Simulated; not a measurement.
`C#[C][Hf]([F])([Cl])[Cl]` + `CCCCO` → `[OH][Hf]([F])([Cl])[Cl]` + `C#CCCCC`  (formal exchange of groups at the Hf–C bond)

Gas-phase electronic energies from the program, PBE0-D4/def2-TZVP geometries. CBS: MP2 limit from def2 TZ/QZ plus the TZ coupled-cluster correction, frozen cores. Functionals use def2-TZVPP. HSE06 is defined as in plane-wave codes. Elements past krypton have def2 core potentials. For Hf outer-core shells are correlated without core-valence functions, which leaves a few kJ/mol of doubt a bond. Each species was taken in one conformer, which may not be the lowest.

Is it downhill or uphill in electronic energy at CCSD(T)/CBS, and by how much? (Best estimate.)

The program gave: Downhill: ΔE = -177.0 kJ/mol.

What do these levels give: LDA (SPW92), revPBE-D4, B97M-V, r2SCAN0-D4, ωB97X-V, PBE-QIDH, HSE06, HF/def2-SVP, CCSD(T)/def2-SVP, SCS-MP2/def2-TZVPP, CCSD(T)/def2-TZVPP, MP2/def2-QZVPP? (Estimate.)

The calculation gave: LDA (SPW92) -187.6, revPBE-D4 -172.5, B97M-V -174.2, r2SCAN0-D4 -181.0, ωB97X-V -180.7, PBE-QIDH -180.3, HSE06 -176.2, HF/def2-SVP -180.5, CCSD(T)/def2-SVP -182.8, SCS-MP2/def2-TZVPP -174.9, CCSD(T)/def2-TZVPP -170.8, MP2/def2-QZVPP -184.2 kJ/mol.

Largest T1 diagnostic among the species: 0.015.

From r2SCAN to r2SCAN0 (25 % exact exchange), in def2-TZVPP and without D4, ΔE moves by −3.3 kJ/mol. Leaving LDA and LC-ωPBE aside and taking each functional with its dispersion term where it has one, the values, not all of them listed here, spread over 12.5 kJ/mol, from CAM-B3LYP-D4 to revPBE-D4. LDA lies −15.1 kJ/mol from PBE without D4.

Wall-clock times of runs on species here (6 to 16 atoms): revPBE-D4/def2-TZVPP single point (4 runs), 2.3 to 4.4 s each on 2 to 4 threads, plus one NVIDIA H100 GPU for one of the runs; CCSD(T)/def2-TZVPP single point (4 runs), 3.1 s to 16 min each on 2 to 4 threads, plus one NVIDIA H100 GPU for 2 of the runs. They ran on various AMD EPYC and Arm Neoverse processors (where recorded). Some hosts and some GPUs were shared, and the program was a development build.
